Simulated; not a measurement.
Reaction (ligand exchange at the Si–C bond): `OC[SiH2][SiH2]O` + `C=N` → `C=N[SiH2][SiH2]O` + CH₃OH

Isolated molecules relaxed with PBE0-D4/def2-TZVP; ΔE leaves out vibrations. CCSD(T)/CBS is the MP2 limit (def2-TZVPP, def2-QZVPP) plus CCSD(T) − MP2 in def2-TZVPP, frozen cores. This one scheme is used for every species. DFT in def2-TZVPP. One conformer a species, not always the lowest.

```json
{"level": "BLYP", "ΔE (eV)": "-0.56"}
{"level": "CCSD(T)/def2-TZVPP", "ΔE (eV)": "-0.54"}
```

(1) What does CCSD(T)/CBS give? (Best estimate.)

Largest T1 diagnostic among the species: 0.013.

## Answers

(1) Computed: -0.55 eV. The listed levels differ from it by -0.01, 0.01 eV.

From BLYP to BHLYP (50 % exact exchange), in def2-TZVPP and without D4, ΔE moves by −0.05 eV. Leaving LDA and LC-ωPBE aside and taking each functional with its dispersion term where it has one, the values, not all of them listed here, spread over 0.10 eV, from BHLYP-D4 to PBE-D4. LDA lies −0.05 eV from PBE without D4.

CCSD(T)/CBS has its own doubt, a few kJ/mol and more with outer-core shells, so smaller differences from it don't rank the levels.

Wall-clock times of runs on species here (5 to 13 atoms): PBE-D4/def2-TZVPP single point (4 runs), 1.2 to 2.9 s each; PBE0-D4/def2-TZVP vibrational analysis (4 runs), 11 s to 3.7 min each. They ran on 2 to 4 threads of Arm Neoverse V1 or Arm Neoverse V2 (where recorded). Some hosts were shared, so the times are rough. The program was a development build.
